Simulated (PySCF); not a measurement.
# Telling isomers of C$_{6}$H$_{7}$ClO$_{2}$ apart by NMR

Calculated, not measured (PySCF 2.14): coordinates at the GFN2-xTB level, shieldings: GIAO PBE0/pcSseg-1. No solvent, relativity neglected, one computed conformer, averaged over atoms made equivalent by symmetry, fast rotation or ring inversion.

References, each an isolated molecule treated in the same way: TMS for ¹H (σref 31.72) and ¹³C (σref 186.93). Where no couplings were computed, multiplicities follow the n + 1 count of equivalent neighbours, and m marks all less simple cases (inequivalent or close neighbours, rings, F or P nearby). Shifts are as computed. Against solution values, carbons near 30 ppm lie about +3 ppm off and those near 130 ppm about +5 ppm; carbons on Cl a further +6 ppm. Of 1211 compounds with measured shifts, 218 miss one by over three times the rms of a fit or turn the order of signals round; such compounds aren't used in these exercises. Carbons bonded to Cl come out too deshielded.

(1) Tabulate the signals of `C=C(Cl)[C@@H]1O[C@H](C)C1=O`, `C=C/C(=C/C(=O)Cl)OC` and their relative energies.

(2) What is the quickest way to tell C=C(Cl)[C@@H]1O[C@H](C)C1=O from C=C/C(=C/C(=O)Cl)OC?

Answers

(1) 
| SMILES | carbon types | δC | δH | E rel. (kcal/mol) |
| --- | --- | --- | --- | --- |
| C=C(Cl)[C@@H]1O[C@H](C)C1=O | 2×C 2×CH 1×CH2 1×CH3 | 208.2, 149.1, 118.2, 103.9, 101.2, 21.6 | 6.26 (br s, 1H), 5.74 (br s, 1H), 5.62 (s, 1H), 5.51 (m, 1H), 1.53 (d, 3H) | 9.4 |
| C=C/C(=C/C(=O)Cl)OC | 2×C 2×CH 1×CH2 1×CH3 | 172.3, 171.8, 142.2, 134.2, 107.3, 63.2 | 6.55 (m, 1H), 6.19 (m, 1H), 6.02 (m, 1H), 5.48 (s, 1H), 4.35 (s, 3H) | 0.0 |

Energies are electronic energies at PBE0/pcSseg-1 on these geometries, without zero-point or thermal terms, each for the one conformer computed, which needn't be the lowest.

(2) Both give the same number of carbon signals, with the same numbers of each carbon type, so the positions decide. The first has a methyl carbon (CH3) at 21.6 ppm, the second a methyl carbon bonded to O (CH3) at 63.2 ppm. Their most deshielded carbons lie at 208.2 and 172.3 ppm.

Timing: of two timed runs behind this (PBE0/pcSseg-1 NMR shielding; inputs of 16 atoms), the shorter took 96 s of wall time and the longer 3.7 min, on one thread of Intel Xeon at 2.5 GHz (where recorded). Some hosts were shared, so the times are rough.
